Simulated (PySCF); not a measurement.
Molecule: C4H5 (charge 0, doublet). SMILES: CC1=C[CH]1
Geometry: optimised at B3LYP-D3(BJ)/def2-TZVP (unnamed code).

Dispersion corrections to the total energy (kcal/mol) from the dftd3 and dftd4 libraries through PySCF: D3(BJ) without and D4 with the three-body term, each with the damping fitted for the functional named.

```json
[
 {"functional": "r2SCAN", "D3(BJ)": "-0.93", "D4": "-0.79"},
 {"functional": "BHLYP", "D3(BJ)": "-4.47", "D4": "-3.56"},
 {"functional": "HSE06", "D3(BJ)": "-2.10", "D4": "(withheld)"},
 {"functional": "BP86", "D3(BJ)": "-5.20", "D4": "(withheld)"},
 {"functional": "CAM-B3LYP", "D3(BJ)": "-2.52", "D4": "(withheld)"},
 {"functional": "HF", "D3(BJ)": "-30.04", "D4": "-12.67"},
 {"functional": "B2GP-PLYP", "D3(BJ)": "-1.94", "D4": "-1.32"}
]
```

Q: Complete the blanks.

A: 
- HSE06, D4: -2.46
- BP86, D4: -4.17
- CAM-B3LYP, D4: -2.66
